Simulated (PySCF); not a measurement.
CH4F2GeO. Atoms are numbered in the order given.

```xyz
9

Ge     0.4517     0.3196     0.0000
F      0.8456    -0.6793    -1.3615
F      0.8456    -0.6793     1.3615
O     -1.2684     0.6314     0.0000
C     -2.2192    -0.4273     0.0000
H      1.2493     1.6129     0.0000
H     -2.1193    -1.0628     0.8967
H     -3.2218     0.0253     0.0000
H     -2.1193    -1.0628    -0.8967
```
Charge 0, spin multiplicity 1.

Geometry: B3LYP-D3(BJ)/def2-SVP. The structure was generated by enumeration, and PubChem lists no compound with its InChIKey, so it may never have been made. One conformer was computed; it need not be the lowest.

Method: PySCF with PBE/def2-TZVP.

ESP charges are fitted to the potential on shells at 1.4 to 2.0 van der Waals radii. Atomic charges (e):

```json
[
 {"atom": "Ge1", "ESP fit": "0.71", "Löwdin": "0.31", "meta-Löwdin": "1.33"},
 {"atom": "F2", "ESP fit": "-0.27", "Löwdin": "-0.11", "meta-Löwdin": "-0.48"},
 {"atom": "F3", "ESP fit": "-0.27", "Löwdin": "-0.11", "meta-Löwdin": "-0.48"},
 {"atom": "O4", "ESP fit": "-0.31", "Löwdin": "-0.01", "meta-Löwdin": "___"},
 {"atom": "C5", "ESP fit": "-0.26", "Löwdin": "-0.37", "meta-Löwdin": "-0.14"},
 {"atom": "H6", "ESP fit": "0.00", "Löwdin": "-0.04", "meta-Löwdin": "___"},
 {"atom": "H7", "ESP fit": "0.14", "Löwdin": "0.11", "meta-Löwdin": "___"},
 {"atom": "H8", "ESP fit": "0.14", "Löwdin": "0.11", "meta-Löwdin": "___"},
 {"atom": "H9", "ESP fit": "0.14", "Löwdin": "0.11", "meta-Löwdin": "___"}
]
```

### Question
What belongs in the gaps? (The exact figures need the calculation; the answer reports its results.)

### Answer

- O4, meta-Löwdin: -0.55
- H6, meta-Löwdin: -0.04
- H7, meta-Löwdin: 0.11
- H8, meta-Löwdin: 0.13
- H9, meta-Löwdin: 0.11
